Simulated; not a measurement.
Reactions of C3H8BCl (`CC(C)BCl`).

Calculated with an electronic-structure code (gas phase, PBE0-D4/def2-TZVP geometries, no zero-point term in ΔE). CBS: MP2 limit from def2 TZ/QZ plus the TZ coupled-cluster correction, frozen cores. This one scheme is used for every species. DFT in def2-TZVPP. def2 core potentials past Kr. For Se, Sn, Zr outer-core shells are correlated without core-valence functions, which leaves a few kJ/mol of doubt a bond. Scalar relativity is left out up to krypton. One conformer a species, not always the lowest.

```csv
reaction,CCSD(T)/CBS(def2) (kJ/mol)
`CC(C)BCl` + `[SiH3][SeH]` → `[SiH3][Se]BCl` + propane,?
`CC(C)BCl` + `[NH2][Zr]([Cl])([Cl])[Cl]` → `CC(C)[NH][Zr]([Cl])([Cl])[Cl]` + `BCl`,49
`CC(C)BCl` + H₂Se → `ClB[SeH]` + propane,-75
`CC(C)BCl` + H₂ → `BCl` + propane,?
`CC(C)BCl` + `[OH][Sn][Cl]` → `CC(C)[O][Sn][Cl]` + `BCl`,63
`CC(C)BCl` + `C[SiH2]N` → `N[SiH2]CBCl` + propane,-24
```

Fill in the missing values. (An estimate is asked.)

The calculation gave: `CC(C)BCl` + `[SiH3][SeH]` → `[SiH3][Se]BCl` + propane: -73.1 kJ/mol; `CC(C)BCl` + H₂ → `BCl` + propane: -14.4 kJ/mol.

Largest T1 diagnostic: 0.017, for `[OH][Sn][Cl]`.

Wall-clock times of runs on species here: PBE0-D4/def2-TZVP vibrational analysis (11 runs), 0.15 s to 5.7 min each. They ran on 2 to 4 threads of various AMD EPYC, Arm Neoverse and Intel Xeon processors (where recorded), plus one NVIDIA H100 GPU for one of the runs. Some shared hosts and GPUs; development build.
